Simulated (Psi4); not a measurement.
lithium hydride (HLi), singlet, at a GFN2-xTB geometry (such geometries of metal compounds can be far from the true shape).

Input for Psi4:
```
memory 2 GB

molecule {
0 1
  Li   -0.00000000   -0.00000000   -0.34356182
  H     0.00000000    0.00000000    1.03068545
}

set basis 6-311g**

energy('wb97m-v')
print_variables()
```

Predict the total energy from WB97M-V/6-311G** run with Psi4.

-8.0539 Eh

What is the computed number of basis functions (WB97M-V/6-311G**)?

24

Predict the dipole moment from WB97M-V/6-311G**.

5.33 D

What is the computed nuclear repulsion energy (WB97M-V/6-311G**)?

1.1552 Eh
